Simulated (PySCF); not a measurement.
Al(H)2(F)(OH2) (AlFH4O), SMILES O.[F][AlH2] (of its parts, which are bonded in the computed structure), neutral, multiplicity 1. Atoms are numbered in the order given.

```xyz
7

Al     0.4728    -0.5418    -0.0597
H      1.0595    -0.9208     1.3718
H      1.3116    -0.7042    -1.3918
F     -1.1934    -0.6840    -0.2329
O      0.2914     1.4359     0.2113
H     -0.6540     1.6118     0.1072
H      0.5457     1.7255     1.0947
```
Charge 0, spin multiplicity 1.

The structure is a stationary point at PBE0-D3(BJ)/def2-TZVP.

Method: PySCF with HF/pcSseg-2.

GIAO shieldings, no solvent; atoms listed in one row are averaged. δ = σ(ref) − σ: ¹H against TMS (σ = 31.98 ppm); ¹⁹F against CFCl3 (σ = 237.3 ppm); ¹⁷O against H2O (σ = 326.0 ppm), references at their B3LYP-D3(BJ)/def2-TZVP geometries, non-relativistic.

Computed chemical shifts:
```csv
nucleus,atoms,count,δ (ppm)
¹H,H6,1,4.44
¹H,H3,1,4.16
¹H,H7,1,4.15
¹H,H2,1,4.07
¹⁹F,F4,1,-150.4
¹⁷O,O5,1,27.3
```
